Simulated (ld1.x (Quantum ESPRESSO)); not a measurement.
**Pseudopotential generation for O: ultrasoft, PW91, non-relativistic.**

* Element: oxygen (O)
* Generator: ld1.x (Quantum ESPRESSO) 7.5
* Type: ultrasoft
* Functional: PW91
* Relativity: non-relativistic
* Frozen core: [He]
* Valence charge: 6
* Reference configuration: 2s2 2p2 (charge +2)
* Partial waves: 2s (bound): rcut 0.60, rcutus 0.85 bohr; 2s channel at -3.6 Ry: rcut 0.60, rcutus 0.85 bohr; 2p (bound): rcut 1.35, rcutus 2.16 bohr; 2p channel at -2.3 Ry: rcut 1.35, rcutus 2.16 bohr
* Local potential: all-electron potential smoothed inside 1.30 bohr (lloc = -1)
* Core correction: none
* Augmentation charge: PSQ, radius 0.55 bohr

All-electron outer shells of the reference configuration (PW91, non-relativistic, ld1.x):

```json
{"shell": "2s", "level (eV)": "-58.36", "outermost node (bohr)": "0.27", "outermost maximum (bohr)": "0.84"}
{"shell": "2p", "level (eV)": "-43.37", "outermost node (bohr)": "–", "outermost maximum (bohr)": "0.74"}
```

(1) Is the overlap operator S = 1 + Σ q|β⟩⟨β| positive definite (Bessel basis up to 400 Ry)?

Answers

(1) No: its lowest eigenvalue is -0.001, in the p channel, so the generalised eigenproblem breaks down once the basis is large enough.

Its largest configuration-test error is +536 meV (2s2 2p0). 5 of 7 tests not solved or not reliable. Not counted: 2s2 2p4.3 (solver errors, printed error -401 eV); 2s1 2p5 (solver errors, printed error -349 eV); 2s2 2p4 (solver errors, printed error -343 eV); 2 more.

The ghost test of this file was not conclusive. Its overlap operator is not positive definite in a basis up to 400 Ry (lowest eigenvalue p -0.0006), so the file is unfit for use: the generalised eigenproblem breaks down once the basis is large enough, and its test numbers describe a broken file.

The run behind this took 0.84 s on one thread (processor not recorded).
